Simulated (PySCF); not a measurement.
PySCF input for Si(H)(Cl)(Me)(NH2) (CH₆ClNSi), SMILES C[SiH](N)Cl, r2SCAN/def2-TZVP. Geometry optimised at B3LYP-D3(BJ)/def2-SVP. The values are those of a single conformer.

```python
import numpy as np
from pyscf import gto, scf, dft, lo
from pyscf.data import radii
from pyscf.prop.polarizability import rks as pol

mol = gto.M(
    atom='''
    Si   -0.25491090   -0.04852423    0.50436470
    C     1.22784199   -1.03653634    1.06324123
    N    -1.52689427   -1.12021399    0.05637059
    Cl    0.40231918    1.19029172   -1.06999630
    H    -0.78766093    0.87133119    1.54017020
    H     0.97075358   -1.66595290    1.92990809
    H     1.58381575   -1.69013837    0.25035914
    H     2.05742422   -0.36899539    1.34232192
    H    -1.32428962   -1.89840034   -0.56577219
    H    -2.44950830   -0.74274826   -0.14219749
    ''',
    basis='def2-TZVP',
    charge=0,
    spin=0,
    max_memory=1600,
    verbose=4,
)
mf = dft.RKS(mol, xc='r2scan').density_fit(auxbasis='def2-universal-jkfit')
mf.grids.level = 4
mf.conv_tol = 1e-10
mf.max_cycle = 100
mf.kernel()
mf.analyze()

# [left out here: the lines that compute and print the populations, bond orders, multipoles, ESP charges and polarizability]
```

Program output:

```
PySCF version 2.14.0

[INPUT] verbose = 4
[INPUT] num. atoms = 10
[INPUT] num. electrons = 50
[INPUT] charge = 0
[INPUT] spin (= nelec alpha-beta = 2S) = 0
[INPUT] symmetry False subgroup None
[INPUT] Mole.unit = angstrom
[INPUT] Symbol           X                Y                Z      unit          X                Y                Z       unit  Magmom
[INPUT]  1 Si    -0.254910900000  -0.048524230000   0.504364700000 AA   -0.481711787166  -0.091697505105   0.953111149898 Bohr   0.0
[INPUT]  2 C      1.227841990000  -1.036536340000   1.063241230000 AA    2.320285085341  -1.958769800759   2.009234729046 Bohr   0.0
[INPUT]  3 N     -1.526894270000  -1.120213990000   0.056370590000 AA   -2.885411991468  -2.116897642006   0.106524976580 Bohr   0.0
[INPUT]  4 Cl     0.402319180000   1.190291720000  -1.069996300000 AA    0.760273064860   2.249325359137  -2.021999961298 Bohr   0.0
[INPUT]  5 H     -0.787660930000   0.871331190000   1.540170200000 AA   -1.488463436720   1.646577312891   2.910499863217 Bohr   0.0
[INPUT]  6 H      0.970753580000  -1.665952900000   1.929908090000 AA    1.834458400641  -3.148194717425   3.646997735682 Bohr   0.0
[INPUT]  7 H      1.583815750000  -1.690138370000   0.250359140000 AA    2.992977999273  -3.193898631919   0.473110207382 Bohr   0.0
[INPUT]  8 H      2.057424220000  -0.368995390000   1.342321920000 AA    3.887968297847  -0.697300228327   2.536620799800 Bohr   0.0
[INPUT]  9 H     -1.324289620000  -1.898400340000  -0.565772190000 AA   -2.502544691404  -3.587456717381  -1.069154487995 Bohr   0.0
[INPUT] 10 H     -2.449508300000  -0.742748260000  -0.142197490000 AA   -4.628899826849  -1.403590790897  -0.268714311701 Bohr   0.0

nuclear repulsion = 220.01662746965
number of shells = 72
number of NR pGTOs = 266
number of NR cGTOs = 172
basis = def2-TZVP
ecp = {}


******** <class 'pyscf.df.df_jk.DFRKS'> ********
method = DFRKS
initial guess = minao
damping factor = 0
level_shift factor = 0
DIIS = <class 'pyscf.scf.diis.CDIIS'>
diis_start_cycle = 1
diis_space = 8
diis_damp = 0
SCF conv_tol = 1e-10
SCF conv_tol_grad = None
SCF max_cycles = 100
direct_scf = False
XC library pyscf.dft.libxc version 7.1.2
    S. Lehtola, C. Steigemann, M. J. T. Oliveira, and M. A. L. Marques,  SoftwareX 7, 1–5 (2018)
XC functionals = r2scan
    J. W. Furness, A. D. Kaplan, J. Ning, J. P. Perdew, and J. Sun,  J. Phys. Chem. Lett. 11, 8208–8215 (2020)
    J. W. Furness, A. D. Kaplan, J. Ning, J. P. Perdew, and J. Sun,  J. Phys. Chem. Lett. 11, 9248–9248 (2020)
    J. W. Furness, A. D. Kaplan, J. Ning, J. P. Perdew, and J. Sun,  J. Phys. Chem. Lett. 11, 8208–8215 (2020)
    J. W. Furness, A. D. Kaplan, J. Ning, J. P. Perdew, and J. Sun,  J. Phys. Chem. Lett. 11, 9248–9248 (2020)
radial grids:
    Treutler-Ahlrichs [JCP 102, 346 (1995); DOI:10.1063/1.469408] (M4) radial grids

becke partition: Becke, JCP 88, 2547 (1988); DOI:10.1063/1.454033
pruning grids: <function nwchem_prune>
grids dens level: 4
symmetrized grids: False
atomic radii adjust function: <function treutler_atomic_radii_adjust>
small_rho_cutoff = 0
Set gradient conv threshold to 1e-05
Initial guess from minao.
tot grids = 208344
init E= -846.212334529184
  HOMO = -0.32755354646097  LUMO = -0.0221683354528226  gap/eV = 8.30995
cycle= 1 E= -846.131625814075  delta_E= 0.0807  |g|= 0.597  |ddm|= 2.28
  HOMO = -0.15386262587095  LUMO = 0.0442300738109586  gap/eV = 5.39038
cycle= 2 E= -846.04070974892  delta_E= 0.0909  |g|= 0.863  |ddm|= 0.987
  HOMO = -0.25401821356943  LUMO = 0.0161289227478624  gap/eV = 7.35108
cycle= 3 E= -846.208775035074  delta_E= -0.168  |g|= 0.109  |ddm|= 0.613
  HOMO = -0.244244921877804  LUMO = 0.0189974722693273  gap/eV = 7.16319
cycle= 4 E= -846.211524485857  delta_E= -0.00275  |g|= 0.0366  |ddm|= 0.114
  HOMO = -0.246902114502252  LUMO = 0.0180623566895889  gap/eV = 7.21005
cycle= 5 E= -846.211791793236  delta_E= -0.000267  |g|= 0.0087  |ddm|= 0.0281
  HOMO = -0.246346968441623  LUMO = 0.0184113185956343  gap/eV = 7.20444
cycle= 6 E= -846.211811460105  delta_E= -1.97e-05  |g|= 0.00251  |ddm|= 0.009
  HOMO = -0.246682044382452  LUMO = 0.0182471578022246  gap/eV = 7.20909
cycle= 7 E= -846.211812811719  delta_E= -1.35e-06  |g|= 0.000373  |ddm|= 0.00218
  HOMO = -0.246689375494182  LUMO = 0.0182382626633095  gap/eV = 7.20905
cycle= 8 E= -846.211812842447  delta_E= -3.07e-08  |g|= 0.000164  |ddm|= 0.000535
  HOMO = -0.246690281303667  LUMO = 0.018242619934201  gap/eV = 7.20919
cycle= 9 E= -846.211812849687  delta_E= -7.24e-09  |g|= 6.17e-05  |ddm|= 0.000183
  HOMO = -0.246692994118036  LUMO = 0.0182394492887727  gap/eV = 7.20918
cycle= 10 E= -846.211812850642  delta_E= -9.56e-10  |g|= 8.97e-06  |ddm|= 4.84e-05
  HOMO = -0.246692828744033  LUMO = 0.0182398788887414  gap/eV = 7.20919
cycle= 11 E= -846.211812850664  delta_E= -2.14e-11  |g|= 4.67e-06  |ddm|= 9.83e-06
  HOMO = -0.246692178175231  LUMO = 0.0182399720635332  gap/eV = 7.20917
Extra cycle  E= -846.211812850659  delta_E= 4.77e-12  |g|= 6.21e-06  |ddm|= 7.88e-06
[...]
MO #170 energy= 22.1897842921135   occ= 0
MO #171 energy= 25.018731663932    occ= 0
MO #172 energy= 31.7337098413297   occ= 0
 ** Mulliken pop on meta-lowdin orthogonal AOs  **
 ** Mulliken pop  **
pop of  0 Si 1s           1.99998
pop of  0 Si 2s           1.99977
pop of  0 Si 3s           0.97188
pop of  0 Si 4s           0.00479
pop of  0 Si 5s           0.00021
pop of  0 Si 2px          1.99990
pop of  0 Si 2py          1.99990
pop of  0 Si 2pz          1.99990
pop of  0 Si 3px          0.64679
pop of  0 Si 3py          0.66991
pop of  0 Si 3pz          0.67576
pop of  0 Si 4px          0.00810
pop of  0 Si 4py          0.01053
pop of  0 Si 4pz          0.01140
pop of  0 Si 5px          0.00128
pop of  0 Si 5py          0.00091
pop of  0 Si 5pz          0.00040
pop of  0 Si 6px          0.00012
pop of  0 Si 6py          0.00008
pop of  0 Si 6pz          0.00004
pop of  0 Si 3dxy         0.01032
pop of  0 Si 3dyz         0.01279
pop of  0 Si 3dz^2        0.01025
pop of  0 Si 3dxz         0.01331
pop of  0 Si 3dx2-y2      0.00532
pop of  0 Si 4dxy         0.00308
pop of  0 Si 4dyz         0.00321
pop of  0 Si 4dz^2        0.00099
pop of  0 Si 4dxz         0.00162
pop of  0 Si 4dx2-y2      0.00165
pop of  0 Si 4f-3         0.00052
pop of  0 Si 4f-2         0.00145
pop of  0 Si 4f-1         0.00106
pop of  0 Si 4f+0         0.00040
pop of  0 Si 4f+1         0.00032
pop of  0 Si 4f+2         0.00029
pop of  0 Si 4f+3         0.00037
pop of  1 C 1s            1.99990
pop of  1 C 2s            1.09538
pop of  1 C 3s            0.00168
pop of  1 C 4s            0.00291
pop of  1 C 5s            0.00019
pop of  1 C 2px           1.19977
pop of  1 C 2py           1.16275
pop of  1 C 2pz           1.14442
pop of  1 C 3px           0.00165
pop of  1 C 3py           0.00183
pop of  1 C 3pz           0.00192
pop of  1 C 4px           0.00074
pop of  1 C 4py           0.00050
pop of  1 C 4pz           0.00044
pop of  1 C 3dxy          0.00144
pop of  1 C 3dyz          0.00094
pop of  1 C 3dz^2         0.00087
pop of  1 C 3dxz          0.00062
pop of  1 C 3dx2-y2       0.00042
pop of  1 C 4dxy          0.00035
pop of  1 C 4dyz          0.00041
pop of  1 C 4dz^2         0.00017
pop of  1 C 4dxz          0.00029
pop of  1 C 4dx2-y2       0.00034
pop of  1 C 4f-3          0.00053
pop of  1 C 4f-2          0.00091
pop of  1 C 4f-1          0.00089
pop of  1 C 4f+0          0.00003
pop of  1 C 4f+1          0.00004
pop of  1 C 4f+2          0.00005
pop of  1 C 4f+3          0.00005
pop of  2 N 1s            1.99993
pop of  2 N 2s            1.35208
pop of  2 N 3s            0.00198
pop of  2 N 4s            0.00203
pop of  2 N 5s            0.00012
pop of  2 N 2px           1.31158
pop of  2 N 2py           1.39618
pop of  2 N 2pz           1.63053
pop of  2 N 3px           0.00244
pop of  2 N 3py           0.00729
pop of  2 N 3pz           0.01691
pop of  2 N 4px           0.00114
pop of  2 N 4py           0.00108
pop of  2 N 4pz           0.00072
pop of  2 N 3dxy          0.00178
pop of  2 N 3dyz          0.00224
pop of  2 N 3dz^2         0.00156
pop of  2 N 3dxz          0.00103
pop of  2 N 3dx2-y2       0.00018
pop of  2 N 4dxy          0.00011
pop of  2 N 4dyz          0.00018
pop of  2 N 4dz^2         0.00018
pop of  2 N 4dxz          0.00012
pop of  2 N 4dx2-y2       0.00036
pop of  2 N 4f-3          0.00046
pop of  2 N 4f-2          0.00032
pop of  2 N 4f-1          0.00041
pop of  2 N 4f+0          0.00029
pop of  2 N 4f+1          0.00020
pop of  2 N 4f+2          0.00025
pop of  2 N 4f+3          0.00016
pop of  3 Cl 1s           1.99999
pop of  3 Cl 2s           1.99978
pop of  3 Cl 3s           1.87433
pop of  3 Cl 4s           0.00175
pop of  3 Cl 5s           0.00018
pop of  3 Cl 2px          1.99994
pop of  3 Cl 2py          1.99994
pop of  3 Cl 2pz          1.99993
pop of  3 Cl 3px          1.89876
pop of  3 Cl 3py          1.81864
pop of  3 Cl 3pz          1.73809
pop of  3 Cl 4px          0.00140
pop of  3 Cl 4py          0.00155
pop of  3 Cl 4pz          0.00164
pop of  3 Cl 5px          0.00028
pop of  3 Cl 5py          0.00043
pop of  3 Cl 5pz          0.00050
pop of  3 Cl 6px          0.00012
pop of  3 Cl 6py          0.00014
pop of  3 Cl 6pz          0.00012
pop of  3 Cl 3dxy         0.00218
pop of  3 Cl 3dyz         0.00673
pop of  3 Cl 3dz^2        0.00367
pop of  3 Cl 3dxz         0.00310
pop of  3 Cl 3dx2-y2      0.00169
pop of  3 Cl 4dxy         0.00013
pop of  3 Cl 4dyz         0.00041
pop of  3 Cl 4dz^2        0.00039
pop of  3 Cl 4dxz         0.00023
pop of  3 Cl 4dx2-y2      0.00022
pop of  3 Cl 4f-3         0.00006
pop of  3 Cl 4f-2         0.00032
pop of  3 Cl 4f-1         0.00046
pop of  3 Cl 4f+0         0.00015
pop of  3 Cl 4f+1         0.00017
pop of  3 Cl 4f+2         0.00024
pop of  3 Cl 4f+3         0.00008
pop of  4 H 1s            1.10876
pop of  4 H 2s            0.00389
pop of  4 H 3s            0.00088
pop of  4 H 2px           0.00070
pop of  4 H 2py           0.00196
pop of  4 H 2pz           0.00202
pop of  5 H 1s            0.85427
pop of  5 H 2s            0.00377
pop of  5 H 3s            0.00216
pop of  5 H 2px           0.00016
pop of  5 H 2py           0.00026
pop of  5 H 2pz           0.00039
pop of  6 H 1s            0.85800
pop of  6 H 2s            0.00398
pop of  6 H 3s            0.00217
pop of  6 H 2px           0.00022
pop of  6 H 2py           0.00025
pop of  6 H 2pz           0.00033
pop of  7 H 1s            0.85125
pop of  7 H 2s            0.00402
pop of  7 H 3s            0.00221
pop of  7 H 2px           0.00043
pop of  7 H 2py           0.00027
pop of  7 H 2pz           0.00008
pop of  8 H 1s            0.74811
pop of  8 H 2s            0.00527
pop of  8 H 3s            0.00366
pop of  8 H 2px           0.00025
pop of  8 H 2py           0.00092
pop of  8 H 2pz           0.00135
pop of  9 H 1s            0.74373
pop of  9 H 2s            0.00549
pop of  9 H 3s            0.00369
pop of  9 H 2px           0.00066
pop of  9 H 2py           0.00062
pop of  9 H 2pz           0.00120
 [note: PySCF takes these on meta-Lowdin orbitals]
 ** Mulliken atomic charges  **
charge of    0Si =      0.93139
charge of    1C =     -0.62243
charge of    2N =     -0.73384
charge of    3Cl =     -0.35773
charge of    4H =     -0.11821
charge of    5H =      0.13899
charge of    6H =      0.13505
charge of    7H =      0.14173
charge of    8H =      0.24045
charge of    9H =      0.24460
Dipole moment(X, Y, Z, Debye): -0.72520, -1.81874,  0.43174
Mulliken charges [ 0.5791 -0.4718 -0.6362 -0.3066 -0.0388  0.1316  0.1264  0.135   0.2387
  0.2425] spin [0. 0. 0. 0. 0. 0. 0. 0. 0. 0.]
lowdin charges [-0.1177 -0.4547 -0.2607  0.147  -0.0379  0.1329  0.1329  0.1345  0.1616
  0.1621] spin [0. 0. 0. 0. 0. 0. 0. 0. 0. 0.]
meta_lowdin charges [ 0.9314 -0.6224 -0.7338 -0.3577 -0.1182  0.139   0.1351  0.1417  0.2404
  0.2446] spin [0. 0. 0. 0. 0. 0. 0. 0. 0. 0.]
IAO charges [ 1.0915 -0.759  -0.8592 -0.3774 -0.1485  0.1674  0.1634  0.1706  0.2733
  0.2779] spin [0. 0. 0. 0. 0. 0. 0. 0. 0. 0.]
bond order Si1-C2: Mayer 1.008, Wiberg (Lowdin) 1.229
bond order Si1-N3: Mayer 1.181, Wiberg (Lowdin) 1.557
bond order Si1-Cl4: Mayer 1.080, Wiberg (Lowdin) 1.715
bond order Si1-H5: Mayer 0.946, Wiberg (Lowdin) 0.906
bond order C2-H6: Mayer 0.943, Wiberg (Lowdin) 0.898
bond order C2-H7: Mayer 0.943, Wiberg (Lowdin) 0.897
bond order C2-H8: Mayer 0.948, Wiberg (Lowdin) 0.899
bond order Si1-H9: Mayer 0.027, Wiberg (Lowdin) 0.101
bond order N3-H9: Mayer 0.912, Wiberg (Lowdin) 0.950
bond order Si1-H10: Mayer 0.022, Wiberg (Lowdin) 0.101
bond order N3-H10: Mayer 0.916, Wiberg (Lowdin) 0.951
dipole / D [-0.7252 -1.8187  0.4317] traceless quadrupole (Buckingham) / D A [[ 3.7398 -0.5849  4.0042]
 [-0.5849 -1.1794  4.2269]
 [ 4.0042  4.2269 -2.5605]]
ESP charges [ 0.6392 -0.5953 -0.9547 -0.2675 -0.0847  0.1758  0.1773  0.1498  0.3832
  0.3769]
Isotropic polarizability 56.8499326051
Polarizability anisotropy 1.57133002611
 [note: PySCF takes this from the diagonal elements alone; the off-diagonal ones here (xy 1.83, xz -0.38, yz -6.07 bohr^3) make the true, rotation-invariant anisotropy much larger]
```

The calculation finished and met its thresholds.

Cost: roughly 4 core-minutes.
